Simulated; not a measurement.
Reactions of CH8AlGeN (`[CH3][AlH][GeH2][NH2]`).

Gas-phase electronic energies from the program, PBE0-D4/def2-TZVP geometries. CCSD(T)/CBS adds triple-zeta CCSD(T) − MP2 to the extrapolated MP2 energy (def2 sets, frozen cores). This one scheme is used for every species. Functionals use def2-TZVPP. For Ge outer-core shells are correlated without core-valence functions, which leaves a few kJ/mol of doubt a bond. Scalar relativity is left out up to krypton. One conformer a species, not always the lowest.

```json
{"reaction": "`[CH3][AlH][GeH2][NH2]` + `O[SiH3]` → `[CH3][AlH][O][SiH3]` + `[NH2][GeH3]`", "B2PLYP (kJ/mol)": "-157"}
{"reaction": "`[CH3][AlH][GeH2][NH2]` + CH₄ → `[CH3][AlH][GeH2][CH3]` + NH₃", "B2PLYP (kJ/mol)": "13"}
{"reaction": "`[CH3][AlH][GeH2][NH2]` + `BCOC[SiH3]` → `B[CH2][GeH2][NH2]` + `[CH3][AlH][O]C[SiH3]`", "B2PLYP (kJ/mol)": "-226"}
{"reaction": "`[CH3][AlH][GeH2][NH2]` + `C=N` → `C=[N][GeH2][NH2]` + `[CH3][AlH2]`", "B2PLYP (kJ/mol)": "4"}
{"reaction": "`[CH3][AlH][GeH2][NH2]` + `N[SiH2]N` → `N[SiH2][NH][GeH2][NH2]` + `[CH3][AlH2]`", "B2PLYP (kJ/mol)": "-8"}
{"reaction": "`[CH3][AlH][GeH2][NH2]` → `[CH3][AlH2]` + `[NH2][GeH]`", "B2PLYP (kJ/mol)": "86"}
{"reaction": "`[CH3][AlH][GeH2][NH2]` + `[NH2][GeH2][OH]` → `[NH2][GeH2][O][GeH2][NH2]` + `[CH3][AlH2]`", "B2PLYP (kJ/mol)": "-47"}
```

Give the CCSD(T)/CBS values in the same order. (Estimate.)

The program gave: -151, 7, -228, 8, -9, 98, -46 kJ/mol.

Largest T1 diagnostic: 0.015, for `[NH2][GeH]`.

Wall times of runs on species here (4 to 14 atoms): PBE0-D4/def2-TZVPP single point (18 runs), 0.25 to 9.5 s each on 2 to 4 threads, plus one NVIDIA H100 GPU for 2 of the runs; PBE0-D4/def2-TZVP vibrational analysis (12 runs), 1.7 s to 3.8 min each on 2 to 4 threads. They ran on various AMD EPYC and Arm Neoverse processors (where recorded). Some hosts and some GPUs were shared, and the program was a development build.
